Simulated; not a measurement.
The numbers below are computed, except where a source is named.
Species: Se+. Configuration: [Ar] 3d10 4s2 4p3. Level of theory: scalar-relativistic Kohn-Sham, Wu-Cohen GGA, spin-polarised, spherical densities, point nucleus; open shells are filled with parallel spins first (a radial shooting solver on a logarithmic mesh with Libxc functionals).

Radial electron density D(r) = 4 pi r^2 rho(r):

```
   r/bohr * D(r) (the largest magnitude, 49.5, reaches the edge; | marks zero)
 0.004342 |     *
 0.005699 |        *
 0.007421 |             *
  0.00974 |                   *
  0.01278 |                           *
  0.01665 |                                   *
  0.02185 |                                          *
  0.02868 |                                              *
  0.03765 |                                            *
  0.04902 |                                        *
  0.06434 |                                     *
  0.08446 |                                         *
     0.11 |                                                  *
   0.1444 |                                                      *
   0.1895 |                                             *
   0.2487 |                               *
   0.3238 |                             *
   0.4251 |                                   *
   0.5579 |                                 *
   0.7265 |                     *
   0.9536 |         *
    1.252 |    *
    1.643 |   *
    2.139 |  *
    2.808 |*
    3.686 *
    4.799 *
      6.3 *
```

D(r) has 3 maxima, at r = 0.0308, 0.139, 0.472 bohr, and minima at 0.0643, 0.299 bohr, inside which lie 2.07, 11.03 electrons.

Cost: the calculation behind this took 0.27 s (wall time) on one thread (processor not recorded).
